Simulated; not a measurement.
Results of a calculation; reference values are marked as such.
Task: The mean radii <r> (bohr) of the occupied orbitals of an atom or ion are listed with their occupations. Level of theory: scalar-relativistic Kohn-Sham, r2SCAN, spin-polarised, spherical densities, finite nucleus; meta-GGA in the generalised Kohn-Sham scheme; Fermi nuclear charge, rms radius of each element as measured or else 0.836 A^(1/3) + 0.57 fm (a radial shooting solver on a logarithmic mesh with Libxc functionals).

| orbital | occ. | <r> |
|---|---|---|
| 1s up | 1 | 0.01388 |
| 1s down | 1 | 0.01388 |
| 2s up | 1 | 0.05826 |
| 2s down | 1 | 0.05826 |
| 2p up | 3 | 0.05413 |
| 2p down | 3 | 0.05413 |
| 3s up | 1 | 0.1502 |
| 3s down | 1 | 0.1502 |
| 3p up | 3 | 0.1542 |
| 3p down | 3 | 0.1542 |
| 3d up | 5 | 0.1403 |
| 3d down | 5 | 0.1403 |
| 4s up | 1 | 0.3258 |
| 4s down | 1 | 0.3258 |
| 4p up | 3 | 0.3502 |
| 4p down | 3 | 0.3501 |
| 4d up | 5 | 0.3639 |
| 4d down | 5 | 0.3639 |
| 4f up | 7 | 0.3621 |
| 4f down | 7 | 0.3620 |
| 5s up | 1 | 0.6820 |
| 5s down | 1 | 0.6825 |
| 5p up | 3 | 0.7647 |
| 5p down | 3 | 0.7647 |
| 5d up | 5 | 0.8940 |
| 5d down | 5 | 0.8909 |
| 6s up | 1 | 1.429 |
| 6s down | 1 | 1.420 |
| 6p up | 3 | 1.642 |
| 6p down | 1 | 1.644 |

Name the element and its charge. Open shells, if any, are filled with parallel spins first.

Result: Z = 91, protactinium, charge +7: Pa7+ in [Hg] 6p4. The 1s radius gives Z: for a bare nucleus <r> = (2 gamma + 1)/(2Z) with gamma = sqrt(1 - (Z/c)^2), 0.01371 bohr for Z = 91, and screening makes it slightly larger (0.01388 here). The occupations add up to 84, and the charge is Z minus that.

Cost: the run behind this needed 0.35 s of wall time on one thread (processor not recorded).
